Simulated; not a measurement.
Reactions of CH8BFSi2 (`FB([SiH3])C[SiH3]`).

Isolated molecules relaxed with PBE0-D4/def2-TZVP; ΔE leaves out vibrations. CCSD(T)/CBS adds triple-zeta CCSD(T) − MP2 to the extrapolated MP2 energy (def2 sets, frozen cores). This one scheme is used for every species. Functionals use def2-TZVPP. Elements past krypton have def2 core potentials. For Br, Ge, Se, Sn outer-core shells are correlated without core-valence functions, which leaves a few kJ/mol of doubt a bond. Scalar relativity is left out up to krypton. One conformer a species, not always the lowest.

| reaction | ωB97M-V (kJ/mol) | CCSD/CBS(def2) (kJ/mol) | ωB97X-V (kJ/mol) | HF/CBS(def2) (kJ/mol) | CCSD(T)/CBS(def2) (kJ/mol) |
| --- | --- | --- | --- | --- | --- |
| `FB([SiH3])C[SiH3]` + `[OH][GeH3]` → `[SiH3][O][GeH3]` + `FBC[SiH3]` | -126 | -130 | -123 | -158 | -126 |
| `FB([SiH3])C[SiH3]` + `[OH][Al]([Cl])[Br]` → `[SiH3][O][Al]([Cl])[Br]` + `FBC[SiH3]` | -131 | -137 | -128 | -169 | -132 |
| `FB([SiH3])C[SiH3]` + `CNBS` → `CNB(F)[SiH3]` + `[SiH3]CBS` | -16 | -16 | -15 | -12 | -16 |
| `FB([SiH3])C[SiH3]` + `[OH][Sn][O][SiH3]` → `[SiH3][O][Sn][O][SiH3]` + `CB(F)[SiH3]` | -92 | -98 | -93 | -121 | -94 |
| `FB([SiH3])C[SiH3]` + `OBCF` → `OBB(F)[SiH3]` + `FCC[SiH3]` | 98 | 92 | 91 | 90 | 93 |
| `FB([SiH3])C[SiH3]` + `N[SiH2][SeH]` → `N[SiH2][Se][SiH3]` + `CB(F)[SiH3]` | -55 | -57 | -55 | -58 | -57 |
| `FB([SiH3])C[SiH3]` + HBr → `FB([SiH3])Br` + `C[SiH3]` | -66 | -69 | -66 | -74 | -69 |
| `FB([SiH3])C[SiH3]` + `C1[SiH2][SiH2]1` → `[SiH3]CC1[SiH2][SiH2]1` + `FB[SiH3]` | 88 | 84 | 85 | 86 | 83 |
| `FB([SiH3])C[SiH3]` + `C[CH2][SnH3]` → `FBC[SiH3]` + `C[CH]([SiH3])[SnH3]` | -26 | -26 | -21 | -25 | -27 |
| `FB([SiH3])C[SiH3]` + `[SiH3][NH][GeH3]` → `[SiH3][N]([SiH3])[GeH3]` + `FBC[SiH3]` | -84 | -86 | -79 | -94 | -85 |

Largest T1 diagnostic: 0.016, for `[OH][Sn][O][SiH3]`.

Wall times of runs on species here (2 to 15 atoms): PBE0-D4/def2-TZVPP single point (27 runs), 0.4 to 8 s each on 2 to 4 threads, plus one NVIDIA H100 GPU for 3 of the runs; PBE0-D4/def2-TZVP vibrational analysis (22 runs), 3.5 s to 4 min each on 2 to 4 threads, plus one NVIDIA H100 GPU for one of the runs. They ran on various AMD EPYC, Arm Neoverse and Intel Xeon processors (where recorded). Some hosts and some GPUs were shared with other jobs. The program was a development build.
